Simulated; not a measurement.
Input (B3LYP-D3(BJ)/def2-TZVP):

Input:
```yaml
crystal:
  periodic: [false, false, false]
  atoms:
    - {symbol: Ge, position_ang: [0.01877762, -0.03491316, -0.79543532]}
    - {symbol: H, position_ang: [-0.09806141, 0.03173990, 0.82956024]}
basis:
  gaussian:
    orbitals: def2-TZVP
hamiltonian:
  xc: b3lyp
  dispersion: d3bj
total_charge: 1
relax: {f_tol: 0.002, max_steps: 150}
```

Output:

```
WARN dft: RAYON_NUM_THREADS=1 ignored (pool sized by the plan → 1); use --threads N
Functional definition: B3LYP
integrals: 0.01 GiB planned
433 factors; their error is unknown
mean field: 0.11 GiB planned
mean field evaluation 1: about -56525.0465 eV, gradient 1.3e1 eV
mean field evaluation 2: about -56525.4685 eV, gradient 8.2e0 eV
mean field evaluation 4: about -56525.7537 eV, gradient 8.1e-1 eV
mean field evaluation 8: about -56525.9726 eV, gradient 2.5e-3 eV
mean field -56525.97262283 eV, -2077.2911792085 hartree, gradient 1.9e-5 eV, S^2 0.000000; 0 other end points of the search recorded, 0 dependent functions left out
the calculation of the forces begins
reference -56525.97278799 eV, -2077.2911852781 hartree; 16, 16 occupied and 38, 38 virtual orbitals, 433 factors
relax step   1: F+E_penalty+E_count = -56525.99483258 eV  Δ(F+E_penalty+E_count) = +0.000e0 eV  max|allowed force component| = 5.051e-1 eV/Å  Δτ_max = 0.0000 Å  (21 SCF iters, accepted)
these checks for a lower state are left out or cut short: starts, cluster_reference, orbital_swaps, neighbouring_geometries, increment
integrals: 0.01 GiB planned
433 factors; their error is unknown
mean field: 0.11 GiB planned
mean field evaluation 16: about -56525.9826 eV, gradient 1.2e-5 eV
mean field -56525.98256242 eV, -2077.2915444817 hartree, gradient 3.0e-5 eV, S^2 0.000000; 0 other end points of the search recorded, 0 dependent functions left out
the calculation of the forces begins
reference -56525.98272707 eV, -2077.2915505327 hartree; 16, 16 occupied and 38, 38 virtual orbitals, 433 factors
relax step   2: F+E_penalty+E_count = -56526.00469713 eV  Δ(F+E_penalty+E_count) = -9.865e-3 eV  max|allowed force component| = 1.817e-2 eV/Å  Δτ_max = 0.0196 Å  (23 SCF iters, accepted)
these checks for a lower state are left out or cut short: starts, cluster_reference, orbital_swaps, neighbouring_geometries, increment
integrals: 0.01 GiB planned
433 factors; their error is unknown
mean field: 0.12 GiB planned
mean field -56525.98257210 eV, -2077.2915448377 hartree, gradient 3.7e-5 eV, S^2 0.000000; 0 other end points of the search recorded, 0 dependent functions left out
the calculation of the forces begins
reference -56525.98273677 eV, -2077.2915508892 hartree; 16, 16 occupied and 38, 38 virtual orbitals, 433 factors
relax step   3: F+E_penalty+E_count = -56526.00470858 eV  Δ(F+E_penalty+E_count) = -1.145e-5 eV  max|allowed force component| = 9.756e-5 eV/Å  Δτ_max = 0.0006 Å  (17 SCF iters, accepted)
integrals: 0.01 GiB planned
433 factors; their error is unknown
mean field: 0.12 GiB planned
mean field evaluation 32: about -56525.9826 eV, gradient 2.5e-3 eV
mean field -56525.98257210 eV, -2077.2915448377 hartree, gradient 3.7e-5 eV, S^2 0.000000; 1 other end points of the search recorded, 0 dependent functions left out
the calculation of the forces begins
reference -56525.98273677 eV, -2077.2915508892 hartree; 16, 16 occupied and 38, 38 virtual orbitals, 433 factors
Total energy: -56526.00487325 eV, -2077.2923643897 hartree
Atom 0 at     0.017418    -0.034138    -0.776525 Å, force     0.000007    -0.000004    -0.000098 eV/Å
Atom 1 at    -0.096702     0.030964     0.810650 Å, force    -0.000007     0.000004     0.000098 eV/Å
Dipole moment:    -0.003734     0.002130     0.051938 e Å
```
